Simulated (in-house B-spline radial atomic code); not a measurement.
Whole-atom quantities along the 49-electron series, configuration [Kr] 4d10 4f3. Computed with a radial B-spline atomic code at the basis-set limit: non-relativistic Hartree-Fock, average of the configuration, point nuclei.

This level leaves out relativity, spin-orbit splitting included, which matters for heavy ions.

```tsv
ion	Z	E/Z² (Eh)	Σ<r²> (bohr²)	n(0)/Z³ (bohr⁻³)	Lamb diamagnetic shielding (ppm)	repulsion over attraction
Pa42+	91	-2.8915	3.1896	0.72117	10429	0.10429
U43+	92	?	?	?	?	?
Np44+	93	-2.9061	3.0004	0.7217	10688.9	0.10237
Pu45+	94	-2.9131	2.9122	0.72196	10818.8	0.10144
Am46+	95	-2.9201	2.8279	0.72222	10948.7	0.10052
Cm47+	96	-2.9269	2.7473	0.72247	11078.6	0.099614
Bk48+	97	-2.9335	2.6702	0.72271	11208.5	0.098724
Cf49+	98	?	?	?	?	?
Es50+	99	-2.9466	2.5255	0.72319	11468.3	0.096989
```

(1) Fill in the row of U43+.

(2) Fill in the row of Cf49+.

(3) With what power of Z does the column «Σ<r²> (bohr²)» change over this range?

Results:

(1) E/Z² (Eh): -2.8989; Σ<r²> (bohr²): 3.0928; n(0)/Z³ (bohr⁻³): 0.72144; Lamb diamagnetic shielding (ppm): 10558.9; repulsion over attraction: 0.10332.

(2) E/Z² (Eh): -2.9401; Σ<r²> (bohr²): 2.5963; n(0)/Z³ (bohr⁻³): 0.72296; Lamb diamagnetic shielding (ppm): 11338.4; repulsion over attraction: 0.097849.

(3) A fit of the logarithm of its size against log Z from Z = 91 to 99 has slope -2.77. Unscreened non-relativistic hydrogenic orbitals would give -2.

Timing: 9 timed runs behind this needed 0.05 to 0.09 s of wall time each (median 0.08 s), on one thread (processor not recorded).
